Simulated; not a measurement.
A set of 12 reactions (redistribution), with CCSD(T)/CBS values in kJ/mol:

```tsv
reaction	ΔE
`CB(O)Br` + `CCB(N)S` → `CCB(O)Br` + `CB(N)S`	11.9
`[SiH3][SiH2][BH][GeH3]` + `CB(C)Cl` → `[SiH3][SiH2]BCl` + `C[B](C)[GeH3]`	16.1
`CO[SiH2]C` + `OBN[SiH2]O` → `CO[SiH2]N[SiH2]O` + `CBO`	25.3
`N[SiH2]C[Si](N)(F)F` + `CNBCl` → `CN[Si](N)(F)F` + `N[SiH2]CBCl`	67.6
`[CH3][Ge]([F])([SiH3])[Cl]` + `[NH2][InH2]` → `[SiH3][InH2]` + `[CH3][Ge]([NH2])([F])[Cl]`	-10.9
`C[S][Al]([F])[F]` + `[SiH3][O][In]([Cl])[Cl]` → `C[S][Al]([F])[Cl]` + `[F][In]([Cl])[O][SiH3]`	83.2
`CN[SiH](C)N` + `C[O][In]([F])[Cl]` → `CN[SiH](N)F` + `C[O][In]([CH3])[Cl]`	-121.3
`CC[O][Ge]([CH3])([O]CC)[O]CC` + `[F][GeH]([F])[GeH3]` → `CC[O][Ge]([F])([O]CC)[O]CC` + `[CH3][GeH]([F])[GeH3]`	5.5
`BB1CN1` + `CBCCF` → `FB1CN1` + `BCCBC`	-180.3
`[SiH3][AlH][SnH3]` + `N[CH](F)[GeH3]` → `N[CH](F)[SnH3]` + `[SiH3][AlH][GeH3]`	24.9
`CC(C)[NH][AlH][Cl]` + `C[Si]F` → `CC(C)[NH][AlH][F]` + `C[Si]Cl`	12.1
`F[SiH2][CH2][GeH3]` + `C=CB(S)Cl` → `C=CB(S)[SiH2]F` + `Cl[CH2][GeH3]`	195.6
```

Calculated with an electronic-structure code (gas phase, PBE0-D4/def2-TZVP geometries, no zero-point term in ΔE). CCSD(T)/CBS adds triple-zeta CCSD(T) − MP2 to the extrapolated MP2 energy (def2 sets, frozen cores). This one scheme is used for every species. DFT in def2-TZVPP. B3LYP here is the variant with VWN-RPA as its local correlation; programs differ in this. Elements past krypton have def2 core potentials. For Br, Ge, In, Sn outer-core shells are correlated without core-valence functions, which leaves a few kJ/mol of doubt a bond. Scalar relativity is left out up to krypton. One conformer a species, not always the lowest.

Question: Give the mean, mean absolute and largest difference (level minus CCSD(T)/CBS, kJ/mol) for: B3LYP-D4, ωB97X-V, B2PLYP, PBE, r2SCAN, PBE0, B3LYP, HF/def2-TZVPP, MP2/def2-TZVPP, CCSD/def2-TZVPP, CCSD(T)/def2-TZVPP, MP2/def2-QZVPP, SCS-MP2/def2-QZVPP, MP2/CBS(def2). (Estimate.)

Answer: The calculation gave: 
```tsv
level	mean	mean absolute	largest
B3LYP-D4	0.9	3.1	9.5
ωB97X-V	1.1	3.7	10.6
B2PLYP	0.1	1.3	3.7
PBE	1.0	6.4	17.7
r2SCAN	1.1	3.2	8.9
PBE0	0.4	4.0	10.9
B3LYP	0.3	3.3	12.3
HF/def2-TZVPP	-0.5	6.4	-18.5
MP2/def2-TZVPP	-0.5	3.9	12.7
CCSD/def2-TZVPP	-0.6	2.2	-9.3
CCSD(T)/def2-TZVPP	-0.4	1.4	-6.9
MP2/def2-QZVPP	-0.3	3.3	12.0
SCS-MP2/def2-QZVPP	-0.5	1.9	5.3
MP2/CBS(def2)	-0.1	3.3	-11.7
```

The largest T1 diagnostic in the set is 0.016, for `C[O][In]([F])[Cl]` (customary mark 0.02).

CCSD(T)/CBS is a level of theory with its own doubt, and the functionals carry their triple-zeta basis error, so these figures describe this set and don't rank the functionals.

Wall-clock times of runs on species here (6 to 29 atoms): PBE0-D4/def2-TZVPP single point (48 runs), 1.1 to 22 s each on 2 to 11 threads, plus one NVIDIA H100 GPU for 7 of the runs; wB97X-V/def2-TZVPP single point (48 runs), 2.2 to 75 s each on 2 to 11 threads, plus one NVIDIA H100 GPU for 7 of the runs; CCSD(T)/def2-TZVPP single point (48 runs), 3.7 s to 14 min each on 2 to 11 threads, plus one NVIDIA H100 GPU for 9 of the runs; CCSD(T)/def2-QZVPP single point, 2 min on 4 threads. They ran on various AMD EPYC, Arm Neoverse and Intel Xeon processors (where recorded). Some hosts and some GPUs were shared, and the program was a development build.
